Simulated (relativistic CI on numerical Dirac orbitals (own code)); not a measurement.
# Level scheme of Ac³⁹⁺

Method of calculation: Dirac-Coulomb-Breit CI, orbitals from a KLI potential per configuration, model QED (radiative potential, 1s self-energy scaled to tabulated hydrogen-like ionisation energies), unscaled Slater integrals (own radial code, finite nucleus).

Configuration list (outside the closed core [Ar] 3d10): 4s²4p⁶4d¹⁰4f⁴, 4s²4p⁶4d⁹4f⁵, 4s²4p⁶4d¹⁰4f³5s, 4s²4p⁵4d¹⁰4f⁵, 4s²4p⁶4d¹⁰4f³5p, 4s²4p⁶4d¹⁰4f²5s², 4s²4p⁶4d¹⁰4f²5s5p, 4s4p⁶4d¹⁰4f⁵, 4s²4p⁶4d¹⁰4f³5d, 4s²4p⁶4d⁹4f⁴5s, 4s²4p⁶4d¹⁰4f²5p², 4s²4p⁶4d¹⁰4f²5s5d, 4s²4p⁶4d⁹4f³5s², 4s²4p⁶4d¹⁰4f³5f, 4s²4p⁶4d¹⁰4f²5p5d, 4s²4p⁶4d¹⁰4f³5g, 4s²4p⁶4d¹⁰4f³6s, 4p⁶4d¹⁰4f⁶, 4s²4p⁶4d¹⁰4f³6p, 4s²4p⁶4d¹⁰4f³6d. Levels of other configurations are missing.

The lowest level is 4s²4p⁶4d¹⁰4f⁴ ⁵I4, with 54 % of that term; Hund's rules for 4s²4p⁶4d¹⁰4f⁴ give ⁵I with J = 4, in agreement.

```csv
No.,Configuration,Term,J,E (cm⁻¹),%,Landé g,Lifetime (s)
1,4s²4p⁶4d¹⁰4f⁴,⁵I,4,0,54,0.719,
2,4s²4p⁶4d¹⁰4f⁴,³F,2,47539,33,0.876,1.86e+01
3,4s²4p⁶4d¹⁰4f⁴,⁵I,5,65797,78,0.927,8.15e-05
4,4s²4p⁶4d¹⁰4f⁴,⁵I,4,97215,27,0.974,7.86e-05
5,4s²4p⁶4d¹⁰4f⁴,⁵I,6,98382,51,0.994,7.81e-04
6,4s²4p⁶4d¹⁰4f⁴,⁵F,1,103508,66,0.209,2.26e-04
7,4s²4p⁶4d¹⁰4f⁴,³K,7,110373,37,1.013,2.49e-02
8,4s²4p⁶4d¹⁰4f⁴,³G,3,115741,39,1.001,2.03e-04
9,4s²4p⁶4d¹⁰4f⁴,³K,8,117958,27,1.026,1.91e-01
10,4s²4p⁶4d¹⁰4f⁴,⁵G,2,119050,45,0.730,1.96e-04
11,4s²4p⁶4d¹⁰4f⁴,⁵G,3,124227,44,1.031,7.50e-05
12,4s²4p⁶4d¹⁰4f⁴,⁵S,2,129555,30,1.414,4.04e-04
13,4s²4p⁶4d¹⁰4f⁴,³P,0,135097,53,,1.48e-01
14,4s²4p⁶4d¹⁰4f⁴,³G,5,146029,28,1.096,2.63e-04
15,4s²4p⁶4d¹⁰4f⁴,³K,6,161707,47,0.964,3.72e-05
16,4s²4p⁶4d¹⁰4f⁴,⁵F,4,167219,40,1.188,1.95e-04
17,4s²4p⁶4d¹⁰4f⁴,⁵I,7,176160,52,1.039,6.75e-05
18,4s²4p⁶4d¹⁰4f⁴,³M,8,186818,40,1.070,8.64e-05
19,4s²4p⁶4d¹⁰4f⁴,⁵D,1,192274,71,1.491,1.39e-04
20,4s²4p⁶4d¹⁰4f⁴,⁵G,4,194891,47,1.077,7.18e-05
21,4s²4p⁶4d¹⁰4f⁴,³H,4,197050,33,1.048,4.18e-05
22,4s²4p⁶4d¹⁰4f⁴,⁵F,2,200583,42,1.114,4.64e-05
23,4s²4p⁶4d¹⁰4f⁴,⁵G,5,202609,30,1.100,5.74e-05
24,4s²4p⁶4d¹⁰4f⁴,³G,3,203228,44,0.938,4.58e-05
25,4s²4p⁶4d¹⁰4f⁴,⁵F,5,206350,40,1.154,1.16e-04
26,4s²4p⁶4d¹⁰4f⁴,³F,2,206864,29,1.195,6.08e-05
27,4s²4p⁶4d¹⁰4f⁴,³H,6,208284,36,1.125,4.10e-04
28,4s²4p⁶4d¹⁰4f⁴,³P,1,211566,63,1.025,6.01e-05
29,4s²4p⁶4d¹⁰4f⁴,⁵D,3,214007,31,1.232,1.80e-04
30,4s²4p⁶4d¹⁰4f⁴,³M,9,218098,69,1.036,9.37e-05
31,4s²4p⁶4d¹⁰4f⁴,³L,8,218957,64,1.008,1.64e-04
32,4s²4p⁶4d¹⁰4f⁴,³F,4,225060,49,1.175,7.46e-05
33,4s²4p⁶4d¹⁰4f⁴,³P,0,226098,92,,1.88e-04
34,4s²4p⁶4d¹⁰4f⁴,³H,5,226703,48,1.068,8.80e-05
35,4s²4p⁶4d¹⁰4f⁴,⁵D,2,227990,37,1.126,5.60e-05
36,4s²4p⁶4d¹⁰4f⁴,³I,6,231621,59,1.046,1.19e-04
37,4s²4p⁶4d¹⁰4f⁴,³F,2,233450,35,0.923,5.02e-05
38,4s²4p⁶4d¹⁰4f⁴,³I,7,241148,49,1.058,1.12e-04
39,4s²4p⁶4d¹⁰4f⁴,³F,3,249434,36,1.134,1.43e-04
40,4s²4p⁶4d¹⁰4f⁴,³H,6,249475,45,1.061,9.48e-05
41,4s²4p⁶4d¹⁰4f⁴,³M,10,253677,61,1.056,2.16e-03
42,4s²4p⁶4d¹⁰4f⁴,³H,4,259623,32,1.025,5.21e-05
43,4s²4p⁶4d¹⁰4f⁴,³K,7,262348,58,1.029,2.62e-05
44,4s²4p⁶4d¹⁰4f⁴,³H,4,264609,44,1.042,7.49e-05
45,4s²4p⁶4d¹⁰4f⁴,³K,6,265191,41,1.076,1.00e-04
46,4s²4p⁶4d¹⁰4f⁴,⁵I,8,272032,39,1.076,3.62e-05
47,4s²4p⁶4d¹⁰4f⁴,³H,5,273855,57,1.073,1.28e-04
48,4s²4p⁶4d¹⁰4f⁴,³G,4,275648,52,1.067,5.45e-05
49,4s²4p⁶4d¹⁰4f⁴,³F,3,276169,41,1.009,9.57e-05
50,4s²4p⁶4d¹⁰4f⁴,³I,5,278009,43,1.016,7.35e-05
51,4s²4p⁶4d¹⁰4f⁴,³F,2,288236,43,1.007,5.30e-05
52,4s²4p⁶4d¹⁰4f⁴,³G,3,290068,31,1.096,6.69e-05
53,4s²4p⁶4d¹⁰4f⁴,¹L,8,295718,53,1.054,2.58e-04
54,4s²4p⁶4d¹⁰4f⁴,⁵D,0,297720,49,,2.52e-05
55,4s²4p⁶4d¹⁰4f⁴,³K,7,302171,65,1.052,1.41e-04
56,4s²4p⁶4d¹⁰4f⁴,³L,9,305007,69,1.075,6.28e-05
57,4s²4p⁶4d¹⁰4f⁴,³D,1,305724,54,0.769,2.81e-05
58,4s²4p⁶4d¹⁰4f⁴,³F,3,306914,50,1.146,3.96e-05
59,4s²4p⁶4d¹⁰4f⁴,³G,4,307870,53,1.020,3.35e-05
60,4s²4p⁶4d¹⁰4f⁴,³P,2,307954,36,1.206,3.72e-05
61,4s²4p⁶4d¹⁰4f⁴,³H,6,308675,50,1.089,6.70e-05
62,4s²4p⁶4d¹⁰4f⁴,³H,5,312924,47,1.070,4.86e-05
63,4s²4p⁶4d¹⁰4f⁴,³I,5,317072,29,1.070,3.39e-05
64,4s²4p⁶4d¹⁰4f⁴,¹G,4,317746,30,1.044,6.15e-05
65,4s²4p⁶4d¹⁰4f⁴,³I,6,323295,35,1.057,8.11e-05
66,4s²4p⁶4d¹⁰4f⁴,³F,3,323914,47,1.130,4.71e-05
67,4s²4p⁶4d¹⁰4f⁴,³P,2,332443,26,1.088,6.46e-05
68,4s²4p⁶4d¹⁰4f⁴,¹K,7,332747,48,1.052,5.25e-05
69,4s²4p⁶4d¹⁰4f⁴,³P,1,338191,58,1.251,3.75e-05
70,4s²4p⁶4d¹⁰4f⁴,¹N,10,341116,61,1.034,5.90e-05
```

Energies count from the lowest computed level; lifetimes are radiative, by E1, M1, E2, M2 decay to levels of this space only.

The mean weight of the leading LS term, summed over parents, in these 70 levels is 46 %, and that of the leading jj configuration (from the same eigenvectors) 79 %, so jj coupling describes them better and the LS labels are nominal.

At this charge energies of transitions that change n are usually good to better than 1 %, and those within a shell (Δn = 0) to a few per cent. Terms inside the open d or f shell come out 10 to 20 % too wide with unscaled integrals.

LS names give the leading component of a level, which can be under half, so a name can repeat, a term be missing and a line seem to break the LS rules.

The calculation behind this took 15 s on one thread (processor not recorded).
